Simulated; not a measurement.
Trend from Hf to Rn: ionisation energy by Delta-SCF between NIST ground configurations, and size. Method: Dirac Kohn-Sham, BLYP, spin-unpolarised, spherical densities, point nucleus; open shells fill j = l - 1/2 first; computed with a radial shooting solver on a logarithmic mesh with Libxc functionals.

| species | configuration | IE (eV) | NIST (eV) | kind | -e(HOMO) (eV) | outermost | <r> outermost (bohr) |
|---|---|---|---|---|---|---|---|
| Hf | [Xe] 4f14 5d2 6s2 | 6.572 | 6.825 | exp. | 2.686 (5d3/2) | 6s1/2 | 3.47 |
| Ta | [Xe] 4f14 5d3 6s2 | 8.300 | 7.550 | exp. | 3.600 (5d3/2) | 6s1/2 | 3.33 |
| W | [Xe] 4f14 5d4 6s2 | 8.702 | 7.864 | exp. | 4.504 (5d3/2) | 6s1/2 | 3.21 |
| Re | [Xe] 4f14 5d5 6s2 | 9.105 | 7.834 | exp. | 4.661 (5d5/2) | 6s1/2 | 3.10 |
| Os | [Xe] 4f14 5d6 6s2 | 9.469 | 8.438 | exp. | 5.525 (5d5/2) | 6s1/2 | 3.00 |
| Ir | [Xe] 4f14 5d7 6s2 | 9.806 | 8.967 | exp. | 6.223 (6s1/2) | 6s1/2 | 2.92 |
| Pt | [Xe] 4f14 5d9 6s1 | 9.238 | 8.959 | exp. | 5.492 (5d5/2) | 6s1/2 | 2.95 |
| Au | [Xe] 4f14 5d10 6s1 | 9.484 | 9.226 | exp. | 5.792 (6s1/2) | 6s1/2 | 2.88 |
| Hg | [Hg] | 10.708 | 10.438 | exp. | 6.801 (6s1/2) | 6s1/2 | 2.71 |
| Tl | [Hg] 6p1 | 5.961 | 6.108 | exp. | 2.814 (6p1/2) | 6p1/2 | 3.48 |
| Pb | [Hg] 6p2 | 7.325 | 7.417 | exp. | 3.925 (6p1/2) | 6p1/2 | 3.11 |
| Bi | [Hg] 6p3 | 6.849 | 7.286 | exp. | 3.614 (6p3/2) | 6p3/2 | 3.29 |
| Po | [Hg] 6p4 | 8.091 | 8.418 | exp. | 4.622 (6p3/2) | 6p3/2 | 3.01 |
| At | [Hg] 6p5 | 9.311 | 9.318 | exp. | 5.621 (6p3/2) | 6p3/2 | 2.79 |
| Rn | [Rn] | 10.522 | 10.749 | exp. | 6.621 (6p3/2) | 6p3/2 | 2.61 |

Reference values: NIST Atomic Spectra Database (exp. = measured, semi-emp. = semi-empirical, theory = theoretical value adopted there). Spin polarisation and multiplet splitting are left out, so open shells lie too high by an amount that depends on their filling.

Beside tabulated values, note that spin-unpolarised runs miss the spin-polarisation part of the exchange energy of open shells.

Time and hardware: 30 timed runs behind this took 0.16 to 0.19 s of wall time each (median 0.18 s), on one thread (processor not recorded).
